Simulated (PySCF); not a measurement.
Db⁺: ionisation energy

Db⁺ [Rn] 5f14 6d2 7s2 [6d3/2^2, M_J = 2] → Db²⁺ [Rn] 5f14 6d2 7s1 [6d3/2^2 7s1/2^1, M_J = 3/2], as a difference of total energies. Computed with PySCF 2.14 in dyall-v2z (26s23p16d12f, 259 functions), with the two-component X2C-1e Hamiltonian. Correlated levels: [Xe] 4f14 5d10 5f14 frozen; the 234 highest virtual spinors dropped. "Screened" scales the spin-orbit matrix elements by Boettger's factors to mimic the two-electron term; Breit and QED terms are absent.

```json
{"method": "GHF (spin-free)", "ionisation energy (eV)": "14.207"}
{"method": "GMP2 (spin-free)", "ionisation energy (eV)": "15.512"}
{"method": "GHF (screened spin-orbit)", "ionisation energy (eV)": "13.964"}
{"method": "GMP2 (screened spin-orbit)", "ionisation energy (eV)": "15.298"}
```

How much does correlation contribute at GMP2 (screened spin-orbit)?

15.298 − (13.964) = 1.334 eV, measured against GHF (screened spin-orbit).

The spin-free rows relax to the high-spin LS determinant and lack the spin-orbit shift.

The labels give the starting determinants; with spin-orbit coupling the two ends relaxed to ⟨J²⟩ = 6.31, ⟨L²⟩ = 11.83, ⟨S²⟩ = 2.53 and ⟨J²⟩ = 3.81, ⟨L²⟩ = 9.35, ⟨S²⟩ = 2.91.

The determinant of Db⁺ mixes levels of different J (the jj label is only the starting occupation), so the difference between spin-free and spin-orbit rows is not the physical spin-orbit shift.

For comparison: 14 ± 1.6 eV (theoretical estimate listed by NIST; NIST Atomic Spectra Database, ionization energies).
